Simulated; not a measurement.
Consider the redistribution: `NCBBr` + `[CH3][Al]([NH2])[OH]` → `NCBO` + `[CH3][Al]([NH2])[Br]`.

Gas-phase electronic energies from the program, PBE0-D4/def2-TZVP geometries. CBS: MP2 limit from def2 TZ/QZ plus the TZ coupled-cluster correction, frozen cores. This one scheme is used for every species. Functionals use def2-TZVPP. B3LYP here is the variant with VWN-RPA as its local correlation; programs differ in this. For Br outer-core shells are correlated without core-valence functions, which leaves a few kJ/mol of doubt a bond. Scalar relativity is left out up to krypton. One conformer a species, not always the lowest.

`NCBBr`:

Z-matrix (Å, degrees):
```
C
B 1 1.546
N 1 1.443 2 118.4
H 1 1.100 2 106.7 3 125.2
H 1 1.113 2 101.7 3 -127.0
Br 2 1.910 1 121.9 3 12.0
H 2 1.191 1 121.6 3 -171.2
H 3 1.011 1 111.5 2 -38.9
H 3 1.010 1 112.1 2 -160.8
```

`[CH3][Al]([NH2])[OH]`:

Z-matrix (Å, degrees):
```
C
Al 1 1.941
H 1 1.094 2 111.0
H 1 1.094 2 110.9 3 -118.4
H 1 1.093 2 112.4 3 120.9
N 2 1.771 1 121.8 3 -125.2
O 2 1.701 1 118.1 3 54.9
H 6 1.007 2 123.8 1 0.2
H 6 1.006 2 126.3 1 -179.7
H 7 0.955 2 124.7 1 179.5
```

`NCBO`:

Cartesian coordinates in Å:
```
N -0.199 -0.380 -1.166
C 0.378 -0.561 0.174
B -0.005 0.674 1.085
O -0.567 1.731 0.474
H -1.133 -0.767 -1.206
H 0.341 -0.849 -1.879
H 1.472 -0.553 0.090
H 0.138 -1.526 0.639
H 0.201 0.726 2.264
H -0.625 1.504 -0.475
```

`[CH3][Al]([NH2])[Br]`:

Cartesian coordinates in Å:
```
C 0.210 0.958 -1.158
Al -0.177 -0.568 -0.030
N -0.045 -0.550 1.725
Br -0.843 -2.536 -0.939
H -0.656 1.215 -1.774
H 0.485 1.839 -0.574
H 1.032 0.734 -1.843
H 0.237 0.247 2.273
H -0.243 -1.338 2.320
```

Task: Is it downhill or uphill in electronic energy at CCSD(T)/CBS, and by how much? (An estimate is asked.)

Result: the program gave: Downhill: ΔE = -23.1 kcal/mol.

Task: What do these levels give: r2SCAN-D4, PBE, B3LYP, HF/def2-QZVPP, HF/CBS(def2), MP2/CBS(def2)? (Best estimate.)

Result: The calculation gave: r2SCAN-D4 -24.0, PBE -24.1, B3LYP -24.0, HF/def2-QZVPP -25.0, HF/CBS(def2) -24.9, MP2/CBS(def2) -22.4 kcal/mol.

Largest T1 diagnostic among the species: 0.012.

In def2-TZVPP, CCSD(T) changes the Hartree–Fock value by +1.6 kcal/mol (the triples alone add +0.0 kcal/mol) and MP2 changes it by +2.3 kcal/mol. From PBE to PBE0 (25 % exact exchange), in def2-TZVPP and without D4, ΔE moves by −0.8 kcal/mol.

Wall times of runs on species here (9 to 10 atoms): PBE0-D4/def2-TZVPP single point (4 runs), 1.4 to 2.8 s each on 2 to 4 threads; r2SCAN-D4/def2-TZVPP single point (4 runs), 2 to 4.2 s each on 2 to 4 threads; CCSD(T)/def2-QZVPP single point, 15 s on one NVIDIA H100 GPU, with 2 threads; PBE0-D4/def2-TZVP relaxation (4 runs), 13 to 36 s each on 2 to 4 threads; CCSD(T)/def2-TZVPP single point (4 runs), 4.6 to 97 s each on 2 to 4 threads, plus one NVIDIA H100 GPU for one of the runs; PBE0-D4/def2-TZVP vibrational analysis (2 runs), 62 s to 2.2 min each on 2 to 4 threads. They ran on AMD EPYC 7R13 or Arm Neoverse V1 (where recorded). Some hosts and some GPUs were shared, so the times are rough. The program was a development build.
